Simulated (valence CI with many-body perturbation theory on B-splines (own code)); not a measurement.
## Bh⁴¹⁺ in brief

Calculated by valence CI with perturbative core correlation (CI+MBPT): six valence electrons over a frozen Dirac-Fock core [Kr] 4d10 4f14, radial functions for each j: 9 s, 9 p, 8 d, 6 f, 3 g, 1 h, with the one-electron correlation potential Σ1, the two-electron term Σ2, the three-electron term Σ3, Breit, model QED; selected CI, second order for the rest, scaled by the run's own slope (own B-spline code, finite nucleus).

The last digits are not significant, and no measured levels were compared; by estimate large intervals hold to a few tenths of a per cent, small ones and those within an open d or f shell to about a per cent. The list stops below the first excitations out of the core. The start configuration was taken from a lighter ion of the sequence.

Levels are named by their leading jj configuration (3d3/2^4 stands for four electrons in 3d with j = 3/2), which in mixed levels can hold well under half, so a name can repeat and another be missing.

Rates and lifetimes use the calculated energies. Strong lines usually hold to 10 to 20 %, long lifetimes can be off by a factor of two.

Task: What is the ground level?

Result: (5s^2 5p1/2^2 5p3/2^2) J=2, composition 68 % 5s2.5p4 3P + 32 % 5s2.5p4 1D, g = 1.336.

Task: What are the static dipole polarisabilities of the lowest levels?

Result: (5s^2 5p1/2^2 5p3/2^2) J=2 0.0614; (5s^2 5p1/2^2 5p3/2^2) J=0 0.0613 bohr³, of which the core gives 0.0105.

Task: Where does the other parity begin?

Result: At (5s^2 5p1/2^2 5p3/2 5d3/2) J=2, 151.31 eV.

Task: What is the ionisation energy?

Result: 1603 eV.

Task: How well does LS coupling describe the low levels?

Result: Among the lowest 16 levels the leading LS term, summed over configurations, holds 55 % on average. For single configurations the figures are 54 % in LS and 98 % in jj coupling. Terms mix most in the J = 3 level at 154.58 eV, where the leading one holds 28 %.

Cost: the calculation behind this took 7.9 min on one thread of Intel Xeon at 2.3 GHz. The host was shared with other jobs.
